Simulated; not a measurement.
Series NiX2(NCMe)2: gap (eV) at several levels, gas phase, relaxed structures. Core potentials for I in the def2 sets, no spin–orbit coupling. HOMO and LUMO are taken over both spins. Singlets are spin-restricted. Names give formal oxidation states. The structures are stationary points that may keep the symmetry of their start. Remarks come from the PBE and PBE0 runs and from stability tests at other levels; not every state was tested.

| species | state | geometry | PBE-D4/def2-SVP | r2SCAN-D4/def2-TZVP | PBE0-D4/def2-SVP | remarks |
| --- | --- | --- | --- | --- | --- | --- |
| trans-NiCl2(NCMe)2 (C4H6Cl2N2Ni) | singlet | B3LYP-D4/def2-SVP | 1.13 | 1.65 | 4.63 | restricted SCF unstable |
| NiI2(NCMe)2 (C4H6I2N2Ni) | triplet | r2SCAN-D4/def2-SVP | 0.60 | 1.33 | 3.36 | singlet lower at PBE |
| cis-NiMe2(NCMe)2 (C6H12N2Ni) | singlet | r2SCAN-D4/def2-SVP | 2.67 | 2.94 | 4.92 | restricted SCF unstable in HF |

Estimate the column for PBE-D4/def2-TZVP.

trans-NiCl2(NCMe)2 (C4H6Cl2N2Ni) 1.23; NiI2(NCMe)2 (C4H6I2N2Ni) 0.55; cis-NiMe2(NCMe)2 (C6H12N2Ni) 2.74.

Over the 3 species that have every level, the mean is 1.46 at PBE-D4/def2-SVP, 1.51 at PBE-D4/def2-TZVP, 1.97 at r2SCAN-D4/def2-TZVP, 4.30 at PBE0-D4/def2-SVP. Orbital gaps grow with the share of exact exchange and aren't one observable across functionals.

Timing: 34 timed runs behind this (inputs of 15 to 21 atoms) took 1.5 to 59 s of wall time each (median 11 s), on 2 to 4 threads of AMD EPYC 7R13 or Intel Xeon 6975P-C, plus one NVIDIA H100 GPU for 10 of the runs. The hosts and some GPUs were shared with other jobs. The program was a development build.
